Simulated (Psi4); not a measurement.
Psi4 was given this input:
```
memory 2 GB

molecule mol {
-1 1
  C    -0.042363    0.943018    0.116436
  C     1.460687    0.703025   -0.003663
  Cl   -0.807666   -0.778354    0.014588
  H    -0.369318    1.357038   -0.879022
  H     1.947383    1.686893   -0.015681
  H     1.833947    0.158331    0.870838
  H     1.808367    0.153491   -0.900761
}

set basis 3-21g
set reference rks

energy('svwn')
print_variables()
```

Problem. What is the computed number of basis functions (SVWN/3-21G (Psi4))?

Solution. 39

Problem. Predict the total energy from SVWN/3-21G.

Solution. -534.535427 Ha

Problem. What nuclear repulsion energy does SVWN/3-21G give?

Solution. 92.2287 Eh

A gas-phase anion may not be bound at this level; its values then depend on the basis.
